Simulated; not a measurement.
## Nudged elastic band run: C$_{2}$H$_{6}$Cl$_{2}$Zr

Input file:

```yaml
crystal:
  periodic: [false, false, false]
  atoms:
    - { symbol: Zr, position_ang: [-0.42635, 0.460517, 0.592202] }
    - { symbol: C, position_ang: [1.573899, -0.373279, 0.769648] }
    - { symbol: C, position_ang: [-1.139222, -0.09999, -1.383321] }
    - { symbol: H, position_ang: [-0.337579, -0.667805, -1.911713] }
    - { symbol: Cl, position_ang: [-0.265012, 2.781358, 0.68871] }
    - { symbol: Cl, position_ang: [-1.786631, -0.55784, 2.183886] }
    - { symbol: H, position_ang: [2.341466, 0.429564, 0.855509] }
    - { symbol: H, position_ang: [1.659707, -1.03156, 1.664265] }
    - { symbol: H, position_ang: [1.812672, -0.984805, -0.131941] }
    - { symbol: H, position_ang: [-2.042346, -0.749641, -1.328173] }
    - { symbol: H, position_ang: [-1.390605, 0.793383, -1.999271] }
basis:
  gaussian: { orbitals: def2-SVP }
hamiltonian:
  xc: lda
neb:
  order_check: false
  images: 9
  f_tol: 0.03
  max_iterations: 60
  final_atoms:
    - { symbol: Zr, position_ang: [-0.70020422, 0.58592211, 0.55158401] }
    - { symbol: C, position_ang: [1.46010342, -0.52750916, 0.30782435] }
    - { symbol: C, position_ang: [-1.44944657, 0.10573973, -1.2141866] }
    - { symbol: H, position_ang: [0.64690704, -0.51044987, -0.53346567] }
    - { symbol: Cl, position_ang: [-0.14061741, 2.86735402, 0.60553683] }
    - { symbol: Cl, position_ang: [-1.71652696, -0.68645972, 2.24687099] }
    - { symbol: H, position_ang: [1.92265875, 0.45535826, 0.55009675] }
    - { symbol: H, position_ang: [1.17036688, -1.07548243, 1.23336501] }
    - { symbol: H, position_ang: [2.21510061, -1.13871144, -0.22490447] }
    - { symbol: H, position_ang: [-2.04139554, -0.8191467, -1.399828] }
    - { symbol: H, position_ang: [-1.36694701, 0.7432872, -2.12309221] }
  initial_path:
    images:
      - { positions_ang: [[-0.42635, 0.460517, 0.592202], [1.573899, -0.373279, 0.769648], [-1.139222, -0.09999, -1.383321], [-0.337579, -0.667805, -1.911713], [-0.265012, 2.781358, 0.68871], [-1.786631, -0.55784, 2.183886], [2.341466, 0.429564, 0.855509], [1.659707, -1.03156, 1.664265], [1.812672, -0.984805, -0.131941], [-2.042346, -0.749641, -1.328173], [-1.390605, 0.793383, -1.999271]] }
      - { positions_ang: [[-0.55616254, 0.53023522, 0.61200206], [1.51631453, -0.39807098, 0.65179552], [-1.12547047, -0.09441511, -1.34951746], [-0.23189148, -0.6122725, -1.66723849], [-0.22391174, 2.79400877, 0.75618592], [-1.75349181, -0.53869082, 2.25243691], [2.22723899, 0.43762743, 0.7619948], [1.53817593, -1.03487681, 1.55245341], [1.83937132, -1.00771298, -0.1921838], [-1.94368215, -0.80698425, -1.35011091], [-1.28649158, 0.73105403, -2.02801696]] }
      - { positions_ang: [[-0.68597508, 0.59995345, 0.63180212], [1.45873005, -0.42286296, 0.53394305], [-1.11171894, -0.08884023, -1.31571393], [-0.12620396, -0.55673999, -1.42276399], [-0.18281148, 2.80665954, 0.82366184], [-1.72035262, -0.51954163, 2.32098782], [2.11301198, 0.44569086, 0.6684806], [1.41664486, -1.03819363, 1.44064182], [1.86607065, -1.03062096, -0.25242659], [-1.84501831, -0.8643275, -1.37204882], [-1.18237816, 0.66872506, -2.05676292]] }
      - { positions_ang: [[-0.81578761, 0.66967167, 0.65160218], [1.40114558, -0.44765493, 0.41609057], [-1.09796741, -0.08326534, -1.28191039], [-0.02051644, -0.50120749, -1.17828948], [-0.14171123, 2.81931031, 0.89113776], [-1.68721343, -0.50039245, 2.38953873], [1.99878498, 0.45375429, 0.5749664], [1.29511379, -1.04151044, 1.32883023], [1.89276997, -1.05352894, -0.31266939], [-1.74635446, -0.92167075, -1.39398673], [-1.07826474, 0.60639609, -2.08550888]] }
      - { positions_ang: [[-0.94560015, 0.73938989, 0.67140224], [1.34356111, -0.47244691, 0.2982381], [-1.08421588, -0.07769046, -1.24810686], [0.08517108, -0.44567499, -0.93381498], [-0.10061097, 2.83196108, 0.95861368], [-1.65407424, -0.48124327, 2.45808964], [1.88455797, 0.46181772, 0.4814522], [1.17358272, -1.04482725, 1.21701864], [1.9194693, -1.07643692, -0.37291219], [-1.64769062, -0.97901401, -1.41592464], [-0.97415133, 0.54406712, -2.11425484]] }
      - { positions_ang: [[-1.07541269, 0.80910812, 0.6912023], [1.28597664, -0.49723889, 0.18038562], [-1.07046435, -0.07211557, -1.21430332], [0.1908586, -0.39014249, -0.68934047], [-0.05951071, 2.84461185, 1.02608961], [-1.62093504, -0.46209409, 2.52664055], [1.77033096, 0.46988115, 0.387938], [1.05205165, -1.04814407, 1.10520705], [1.94616862, -1.09934489, -0.43315498], [-1.54902677, -1.03635726, -1.43786255], [-0.87003791, 0.48173815, -2.1430008]] }
      - { positions_ang: [[-1.000371, 0.76447091, 0.66327864], [1.32080199, -0.50329294, 0.20587337], [-1.14626079, -0.03654451, -1.21427998], [0.28206829, -0.41420396, -0.65816551], [-0.07573205, 2.84916028, 0.94197905], [-1.64005343, -0.50696721, 2.47068664], [1.80079652, 0.46697657, 0.42036975], [1.0757147, -1.05361174, 1.13083864], [1.99995502, -1.1072182, -0.39150488], [-1.64750052, -0.99291514, -1.43025564], [-0.96941973, 0.53404796, -2.13901908]] }
      - { positions_ang: [[-0.9253293, 0.71983371, 0.63535498], [1.35562735, -0.509347, 0.23136111], [-1.22205724, -0.00097345, -1.21425664], [0.37327798, -0.43826544, -0.62699055], [-0.09195339, 2.85370872, 0.8578685], [-1.65917181, -0.55184034, 2.41473273], [1.83126208, 0.46407199, 0.4528015], [1.09937775, -1.05907941, 1.15647023], [2.05374142, -1.11509151, -0.34985478], [-1.74597428, -0.94947303, -1.42264873], [-1.06880155, 0.58635777, -2.13503736]] }
      - { positions_ang: [[-0.85028761, 0.67519651, 0.60743133], [1.39045271, -0.51540105, 0.25684886], [-1.29785368, 0.03459761, -1.21423329], [0.46448766, -0.46232692, -0.59581559], [-0.10817473, 2.85825715, 0.77375794], [-1.67829019, -0.59671347, 2.35877881], [1.86172764, 0.46116742, 0.48523325], [1.12304079, -1.06454709, 1.18210182], [2.10752781, -1.12296482, -0.30820467], [-1.84444803, -0.90603092, -1.41504182], [-1.16818337, 0.63866758, -2.13105565]] }
      - { positions_ang: [[-0.77524591, 0.63055931, 0.57950767], [1.42527806, -0.52145511, 0.28233661], [-1.37365013, 0.07016867, -1.21420995], [0.55569735, -0.48638839, -0.56464063], [-0.12439607, 2.86280559, 0.68964739], [-1.69740857, -0.64158659, 2.3028249], [1.89219319, 0.45826284, 0.517665], [1.14670384, -1.07001476, 1.20773342], [2.16131421, -1.13083813, -0.26655457], [-1.94292179, -0.86258881, -1.40743491], [-1.26756519, 0.69097739, -2.12707393]] }
      - { positions_ang: [[-0.70020422, 0.58592211, 0.55158401], [1.46010342, -0.52750916, 0.30782435], [-1.44944657, 0.10573973, -1.2141866], [0.64690704, -0.51044987, -0.53346567], [-0.14061741, 2.86735402, 0.60553683], [-1.71652696, -0.68645972, 2.24687099], [1.92265875, 0.45535826, 0.55009675], [1.17036688, -1.07548243, 1.23336501], [2.21510061, -1.13871144, -0.22490447], [-2.04139554, -0.8191467, -1.399828], [-1.36694701, 0.7432872, -2.12309221]] }
```

Run as:

```bash
$ dft run input.yaml --threads 4 --pin off --max-ram 5120MiB --backend cpu --events-out ev --progress --plain --runs-dir out
```

Output, in part (warnings, iteration lines):

```
NEB end point (image 0): max|allowed force component| = 1.491e-2 eV/Å (the criterion of neb.relax_end_points is 1.000e-2)
NEB end point (image 10): max|allowed force component| = 1.489e-2 eV/Å (the criterion of neb.relax_end_points is 1.000e-2)
NEB iter   1: max|band force component| = 2.340e0 eV/Å  barrier→ = 2.6321 eV  barrier← = 1.3304 eV  Δτ_max = 0.2000 Å  (346 SCF iters)
NEB iter   2: max|band force component| = 1.902e0 eV/Å  barrier→ = 1.8146 eV  barrier← = 0.5129 eV  Δτ_max = 0.1925 Å  (325 SCF iters)
NEB iter   3: max|band force component| = 1.972e0 eV/Å  barrier→ = 1.6772 eV  barrier← = 0.3755 eV  Δτ_max = 0.0956 Å  (298 SCF iters)
NEB iter   4: max|band force component| = 1.219e0 eV/Å  barrier→ = 1.5424 eV  barrier← = 0.2407 eV  Δτ_max = 0.0991 Å  (288 SCF iters)
NEB iter   5: max|band force component| = 1.440e0 eV/Å  barrier→ = 1.4572 eV  barrier← = 0.1555 eV  Δτ_max = 0.0481 Å  (288 SCF iters)
NEB iter   6: max|band force component| = 1.190e0 eV/Å  barrier→ = 1.4326 eV  barrier← = 0.1309 eV  Δτ_max = 0.0973 Å  (285 SCF iters)
NEB iter   7: max|band force component| = 1.238e0 eV/Å  barrier→ = 1.3794 eV  barrier← = 0.0777 eV  Δτ_max = 0.1955 Å  (278 SCF iters)
NEB iter   8: max|band force component| = 2.075e0 eV/Å  barrier→ = 1.3657 eV  barrier← = 0.0640 eV  Δτ_max = 0.0963 Å  (291 SCF iters)
NEB iter   9: max|band force component| = 3.670e-1 eV/Å  barrier→ = 1.3599 eV  barrier← = 0.0582 eV  CI = image 8  Δτ_max = 0.1084 Å  (276 SCF iters)
NEB iter  10: max|band force component| = 2.244e-1 eV/Å  barrier→ = 1.3959 eV  barrier← = 0.0942 eV  CI = image 8  Δτ_max = 0.1948 Å  (275 SCF iters)
NEB iter  11: max|band force component| = 8.487e-1 eV/Å  barrier→ = 1.3989 eV  barrier← = 0.0972 eV  CI = image 9  Δτ_max = 0.0960 Å  (278 SCF iters)
NEB iter  12: max|band force component| = 3.958e-1 eV/Å  barrier→ = 1.3629 eV  barrier← = 0.0612 eV  CI = image 8  Δτ_max = 0.1927 Å  (276 SCF iters)
NEB iter  13: max|band force component| = 3.753e-1 eV/Å  barrier→ = 1.3821 eV  barrier← = 0.0804 eV  CI = image 8  Δτ_max = 0.1916 Å  (276 SCF iters)
NEB iter  14: max|band force component| = 1.091e0 eV/Å  barrier→ = 1.4290 eV  barrier← = 0.1273 eV  CI = image 9  Δτ_max = 0.0959 Å  (265 SCF iters)
NEB iter  15: max|band force component| = 6.310e-1 eV/Å  barrier→ = 1.3534 eV  barrier← = 0.0516 eV  CI = image 8  Δτ_max = 0.1921 Å  (269 SCF iters)
NEB iter  16: max|band force component| = 4.558e-1 eV/Å  barrier→ = 1.3302 eV  barrier← = 0.0285 eV  CI = image 8  Δτ_max = 0.1863 Å  (263 SCF iters)
NEB iter  17: max|band force component| = 6.657e-1 eV/Å  barrier→ = 1.3165 eV  barrier← = 0.0148 eV  CI = image 9  Δτ_max = 0.1913 Å  (261 SCF iters)
NEB iter  18: max|band force component| = 1.346e0 eV/Å  barrier→ = 1.3461 eV  barrier← = 0.0443 eV  CI = image 8  Δτ_max = 0.1972 Å  (266 SCF iters)
NEB iter  19: max|band force component| = 1.505e0 eV/Å  barrier→ = 1.5599 eV  barrier← = 0.2581 eV  CI = image 8  Δτ_max = 0.2000 Å  (283 SCF iters)
NEB iter  20: max|band force component| = 1.087e0 eV/Å  barrier→ = 1.5578 eV  barrier← = 0.2561 eV  CI = image 8  Δτ_max = 0.2000 Å  (280 SCF iters)
NEB iter  21: max|band force component| = 6.915e-1 eV/Å  barrier→ = 1.5753 eV  barrier← = 0.2736 eV  CI = image 8  Δτ_max = 0.2000 Å  (263 SCF iters)
NEB iter  22: max|band force component| = 6.549e-1 eV/Å  barrier→ = 1.5345 eV  barrier← = 0.2328 eV  CI = image 8  Δτ_max = 0.1995 Å  (267 SCF iters)
NEB iter  23: max|band force component| = 6.187e-1 eV/Å  barrier→ = 1.4373 eV  barrier← = 0.1355 eV  CI = image 8  Δτ_max = 0.2000 Å  (271 SCF iters)
NEB iter  24: max|band force component| = 6.177e-1 eV/Å  barrier→ = 1.4041 eV  barrier← = 0.1024 eV  CI = image 8  Δτ_max = 0.1003 Å  (275 SCF iters)
NEB iter  25: max|band force component| = 1.537e-1 eV/Å  barrier→ = 1.3933 eV  barrier← = 0.0916 eV  CI = image 8  Δτ_max = 0.1995 Å  (269 SCF iters)
NEB iter  26: max|band force component| = 1.800e-1 eV/Å  barrier→ = 1.3859 eV  barrier← = 0.0842 eV  CI = image 8  Δτ_max = 0.1010 Å  (264 SCF iters)
NEB iter  27: max|band force component| = 3.614e-1 eV/Å  barrier→ = 1.3840 eV  barrier← = 0.0823 eV  CI = image 8  Δτ_max = 0.0502 Å  (265 SCF iters)
NEB iter  28: max|band force component| = 2.409e-1 eV/Å  barrier→ = 1.3821 eV  barrier← = 0.0804 eV  CI = image 8  Δτ_max = 0.0992 Å  (272 SCF iters)
NEB iter  29: max|band force component| = 4.380e-1 eV/Å  barrier→ = 1.3815 eV  barrier← = 0.0798 eV  CI = image 8  Δτ_max = 0.0996 Å  (267 SCF iters)
NEB iter  30: max|band force component| = 7.855e-1 eV/Å  barrier→ = 1.3812 eV  barrier← = 0.0795 eV  CI = image 8  Δτ_max = 0.1977 Å  (269 SCF iters)
NEB iter  31: max|band force component| = 1.293e0 eV/Å  barrier→ = 1.3811 eV  barrier← = 0.0794 eV  CI = image 8  Δτ_max = 0.1989 Å  (266 SCF iters)
NEB iter  32: max|band force component| = 1.067e0 eV/Å  barrier→ = 1.3811 eV  barrier← = 0.0794 eV  CI = image 8  Δτ_max = 0.1981 Å  (250 SCF iters)
NEB iter  33: max|band force component| = 6.118e-1 eV/Å  barrier→ = 1.3811 eV  barrier← = 0.0794 eV  CI = image 8  Δτ_max = 0.1985 Å  (256 SCF iters)
NEB iter  34: max|band force component| = 3.179e-1 eV/Å  barrier→ = 1.3811 eV  barrier← = 0.0794 eV  CI = image 8  Δτ_max = 0.1978 Å  (260 SCF iters)
NEB iter  35: max|band force component| = 1.650e-1 eV/Å  barrier→ = 1.3811 eV  barrier← = 0.0794 eV  CI = image 8  Δτ_max = 0.1068 Å  (249 SCF iters)
NEB iter  36: max|band force component| = 9.922e-2 eV/Å  barrier→ = 1.3811 eV  barrier← = 0.0794 eV  CI = image 8  Δτ_max = 0.1191 Å  (258 SCF iters)
NEB iter  37: max|band force component| = 5.492e-2 eV/Å  barrier→ = 1.3811 eV  barrier← = 0.0794 eV  CI = image 8  Δτ_max = 0.2000 Å  (260 SCF iters)
NEB iter  38: max|band force component| = 3.824e-1 eV/Å  barrier→ = 1.3811 eV  barrier← = 0.0794 eV  CI = image 8  Δτ_max = 0.1000 Å  (256 SCF iters)
NEB iter  39: max|band force component| = 8.941e-2 eV/Å  barrier→ = 1.3811 eV  barrier← = 0.0794 eV  CI = image 8  Δτ_max = 0.1805 Å  (254 SCF iters)
NEB iter  40: max|band force component| = 1.340e-1 eV/Å  barrier→ = 1.3811 eV  barrier← = 0.0794 eV  CI = image 8  Δτ_max = 0.0903 Å  (249 SCF iters)
NEB iter  41: max|band force component| = 1.957e-1 eV/Å  barrier→ = 1.3811 eV  barrier← = 0.0794 eV  CI = image 8  Δτ_max = 0.0456 Å  (256 SCF iters)
NEB iter  42: max|band force component| = 2.063e-1 eV/Å  barrier→ = 1.3811 eV  barrier← = 0.0794 eV  CI = image 8  Δτ_max = 0.0904 Å  (256 SCF iters)
NEB iter  43: max|band force component| = 4.657e-1 eV/Å  barrier→ = 1.3811 eV  barrier← = 0.0794 eV  CI = image 8  Δτ_max = 0.0453 Å  (254 SCF iters)
NEB iter  44: max|band force component| = 5.346e-1 eV/Å  barrier→ = 1.3811 eV  barrier← = 0.0794 eV  CI = image 8  Δτ_max = 0.0932 Å  (259 SCF iters)
NEB iter  45: max|band force component| = 6.274e-1 eV/Å  barrier→ = 1.3811 eV  barrier← = 0.0794 eV  CI = image 8  Δτ_max = 0.0903 Å  (253 SCF iters)
NEB iter  46: max|band force component| = 7.596e-1 eV/Å  barrier→ = 1.3811 eV  barrier← = 0.0794 eV  CI = image 8  Δτ_max = 0.1819 Å  (251 SCF iters)
NEB iter  47: max|band force component| = 7.483e-1 eV/Å  barrier→ = 1.3811 eV  barrier← = 0.0794 eV  CI = image 8  Δτ_max = 0.1991 Å  (251 SCF iters)
NEB iter  48: max|band force component| = 5.648e-1 eV/Å  barrier→ = 1.3811 eV  barrier← = 0.0794 eV  CI = image 8  Δτ_max = 0.1938 Å  (252 SCF iters)
NEB iter  49: max|band force component| = 4.448e-1 eV/Å  barrier→ = 1.3811 eV  barrier← = 0.0794 eV  CI = image 8  Δτ_max = 0.1989 Å  (244 SCF iters)
NEB iter  50: max|band force component| = 3.357e-1 eV/Å  barrier→ = 1.3811 eV  barrier← = 0.0794 eV  CI = image 8  Δτ_max = 0.1984 Å  (247 SCF iters)
NEB iter  51: max|band force component| = 1.616e-1 eV/Å  barrier→ = 1.3811 eV  barrier← = 0.0794 eV  CI = image 8  Δτ_max = 0.1617 Å  (248 SCF iters)
NEB iter  52: max|band force component| = 4.010e-1 eV/Å  barrier→ = 1.3811 eV  barrier← = 0.0794 eV  CI = image 8  Δτ_max = 0.0827 Å  (252 SCF iters)
NEB iter  53: max|band force component| = 1.590e-1 eV/Å  barrier→ = 1.3811 eV  barrier← = 0.0794 eV  CI = image 8  Δτ_max = 0.1627 Å  (254 SCF iters)
NEB iter  54: max|band force component| = 2.145e-1 eV/Å  barrier→ = 1.3811 eV  barrier← = 0.0794 eV  CI = image 8  Δτ_max = 0.0816 Å  (250 SCF iters)
NEB iter  55: max|band force component| = 2.828e-1 eV/Å  barrier→ = 1.3811 eV  barrier← = 0.0794 eV  CI = image 8  Δτ_max = 0.0814 Å  (256 SCF iters)
NEB iter  56: max|band force component| = 4.005e-1 eV/Å  barrier→ = 1.3811 eV  barrier← = 0.0794 eV  CI = image 8  Δτ_max = 0.1632 Å  (256 SCF iters)
NEB iter  57: max|band force component| = 2.117e-1 eV/Å  barrier→ = 1.3811 eV  barrier← = 0.0794 eV  CI = image 8  Δτ_max = 0.2000 Å  (248 SCF iters)
NEB iter  58: max|band force component| = 2.254e-1 eV/Å  barrier→ = 1.3811 eV  barrier← = 0.0794 eV  CI = image 8  Δτ_max = 0.1005 Å  (254 SCF iters)
NEB iter  59: max|band force component| = 7.891e-2 eV/Å  barrier→ = 1.3811 eV  barrier← = 0.0794 eV  CI = image 8  Δτ_max = 0.1939 Å  (242 SCF iters)
NEB iter  60: max|band force component| = 5.030e-1 eV/Å  barrier→ = 1.3811 eV  barrier← = 0.0794 eV  CI = image 8  Δτ_max = 0.1010 Å  (252 SCF iters)
Error: NEB band did not converge after 60 iterations: max|band force component| = 5.03e-1 eV/Å (threshold 3.0e-2); raise `neb.max_iterations` in a new run, which can start from the last band evaluated (`neb.initial_path`, with `crystal.atoms` and `neb.final_atoms` set to its first and last images), …
```

It did not converge within its limit. The band didn't meet its force threshold, so its energies are provisional: the largest band force was still 0.50 eV/Å, and over the last iterations the top stayed at 1.38 eV. Inner images lie below an end point, which means an intermediate or an end that isn't the lowest structure nearby. The orbitals stay closed-shell, which can raise the energy where a bond breaks towards radicals; this wasn't checked here.

Final band (atoms are numbered from 1 in the order of the input):

| image | path coordinate (Å) | energy (eV) | C3–H4 (Å) | Zr1–H4 (Å) | C2–H4 (Å) |
| --- | --- | --- | --- | --- | --- |
| 0 | 0.00 | 0.00 | 1.12 | 2.75 | 3.31 |
| 1 | 0.70 | -0.01 | 1.12 | 2.75 | 3.30 |
| 2 | 1.41 | -0.03 | 1.12 | 2.73 | 3.29 |
| 3 | 2.11 | -0.02 | 1.12 | 2.73 | 3.39 |
| 4 | 2.82 | -0.02 | 1.12 | 2.73 | 3.28 |
| 5 | 3.53 | 0.00 | 1.12 | 2.70 | 3.20 |
| 6 | 4.24 | 0.10 | 1.13 | 2.38 | 2.66 |
| 7 | 4.94 | 0.46 | 1.17 | 2.04 | 2.08 |
| 8 | 5.65 | 1.38 | 1.71 | 1.91 | 1.35 |
| 9 | 6.61 | 1.36 | 2.40 | 2.11 | 1.16 |
| 10 | 7.57 | 1.30 | 2.29 | 2.05 | 1.17 |

Time of the run: 15 min on 4 threads of Arm Neoverse N1, with other jobs on the host, peak memory 0.2 GiB.
